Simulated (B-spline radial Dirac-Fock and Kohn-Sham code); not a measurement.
**Cm: non-radiative channels of the 4d5/2 vacancy**

System: neutral curium, configuration [Rn] 5f5 6d3 7s2 (not the ground configuration).

Level of theory: independent-particle radiative and Coulomb Auger rates from relativistic LDA hole-state orbitals, with Dirac-Fock energies; a radial B-spline solver. Kinetic energies are configuration averages from the vacuum level; the two-hole energies are estimated from single-hole states.

```tsv
transition	kinetic energy (eV)	width (meV)	share (%)
N5-N7O2	38.10	934	14.3
N5-N7O3	113.3	826	12.6
N5-N6O5	226.2	749	11.4
N5-N7O4	228.5	811	12.4
N5-N7O5	240.3	1440	22.0
N5-N7P1	312.4	178	2.7
N5-N7P2	338.6	159	2.4
N5-N7P3	353.0	131	2.0
N5-O4O5	590.0	116	1.8
N5-O5O5	601.5	129	2.0
```

Coster-Kronig rates are the weakest part of this model and often come out 1.5 to 2.5 times too large. The listed channels hold 84 % of the non-radiative rate. Summed by principal shells, of 6.54 eV in all: NNO 77.4 %, NOO 11.9 %, NNP 8.9 %, NOP 1.4 %, NNQ 0.4 %.

Values without a named source are computed, but for edge energies of neutral atoms, which are taken from tables.
